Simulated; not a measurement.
Gas-phase electronic energies from the program, PBE0-D4/def2-TZVP geometries. CCSD(T)/CBS adds triple-zeta CCSD(T) − MP2 to the extrapolated MP2 energy (def2 sets, frozen cores). Functionals use def2-TZVPP. B3LYP here is the variant with VWN-RPA as its local correlation; programs differ in this. For Br, Ge outer-core shells are correlated without core-valence functions, which leaves a few kJ/mol of doubt a bond. Scalar relativity is left out up to krypton. Each species was taken in one conformer, which may not be the lowest.

Reaction (substitution at a C–B bond): `C=CBBr` + `[NH2][GeH2][F]` → `C=C[NH][GeH2][F]` + `BBr`

```csv
level,ΔE (kJ/mol),difference from CCSD(T)/CBS
PBE-D4,67.7,-6.7
r2SCAN-D4,70.5,-3.9
PBE0-D4,69.3,-5.1
ωB97X-V,68.1,-6.3
PBE0,70.3,-4.1
B3LYP,70.2,-4.2
HF/def2-TZVPP,72.1,-2.3
MP2/def2-TZVPP,74.5,0.1
SCS-MP2/def2-TZVPP,72.5,-1.9
CCSD/def2-TZVPP,72.8,-1.6
HF/def2-QZVPP,71.7,-2.7
MP2/def2-QZVPP,75.2,0.8
SCS-MP2/def2-QZVPP,73.5,-0.9
HF/CBS(def2),71.7,-2.7
MP2/CBS(def2),76.0,1.6
CCSD/CBS(def2),74.2,-0.2
CCSD(T)/CBS,74.4,0
```

Largest T1 diagnostic among the species: 0.012.

CCSD(T)/CBS has its own doubt, a few kJ/mol and more with outer-core shells, so smaller differences from it don't rank the levels.

Wall times of runs on species here (4 to 11 atoms): PBE-D4/def2-TZVPP single point (4 runs), 1.4 to 3 s each on 2 to 4 threads; PBE0-D4/def2-TZVP vibrational analysis (3 runs), 18 s to 2.4 min each on 2 threads. They ran on various AMD EPYC, Arm Neoverse and Intel Xeon processors (where recorded). Some hosts were shared, so the times are rough. The program was a development build.
